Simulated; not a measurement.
`[SiH3][CH2][AlH][Cl]` + `[OH][Cd][O][SiH3]` → `[SiH3][O][Cd][O][SiH3]` + `[CH3][AlH][Cl]`  (ligand exchange at the Si–C bond)

Computed with an electronic-structure code on PBE0-D4/def2-TZVP structures; ΔE is electronic, products minus reactants. CBS: MP2 limit from def2 TZ/QZ plus the TZ coupled-cluster correction, frozen cores. DFT in def2-TZVPP. def2 core potentials past Kr. For Cd outer-core shells are correlated without core-valence functions, which leaves a few kJ/mol of doubt a bond. One conformer a species, not always the lowest.

```tsv
level	ΔE (kJ/mol)
r2SCAN	-93.3
HF/def2-QZVPP	-124.3
```

(1) What does CCSD(T)/CBS give? (Estimate.)

Largest T1 diagnostic among the species: 0.016.

Results:

(1) The calculation gave: -94.5 kJ/mol. The listed levels differ from it by 1.2, -29.8 kJ/mol.

In def2-TZVPP, CCSD(T) changes the Hartree–Fock value by +25.9 kJ/mol (the triples alone add +3.5 kJ/mol) and MP2 changes it by +25.6 kJ/mol. The D4 term adds +3.0 kJ/mol with B3LYP and +1.7 kJ/mol with PBE0; it sums over pairs of atoms, weighted by their polarisabilities, and B3LYP, whose exchange is more repulsive, gets the larger term. Leaving LDA and LC-ωPBE aside and taking each functional with its dispersion term where it has one, the values, not all of them listed here, spread over 28.3 kJ/mol, from BHLYP-D4 to revPBE-D4.

B3LYP here is the variant with VWN-RPA as its local correlation; programs differ in this.

CCSD(T)/CBS has its own doubt, a few kJ/mol and more with outer-core shells, so smaller differences from it don't rank the levels.

Wall times of runs on species here (7 to 11 atoms): revPBE-D4/def2-TZVPP single point (4 runs), 1.7 to 5.5 s each on 2 to 4 threads, plus one NVIDIA H100 GPU for one of the runs; CCSD(T)/def2-TZVPP single point (4 runs), 8 s to 6.2 min each on 2 to 4 threads, plus one NVIDIA H100 GPU for one of the runs. They ran on various AMD EPYC, Arm Neoverse and Intel Xeon processors (where recorded). Some hosts and some GPUs were shared with other jobs. The program was a development build.
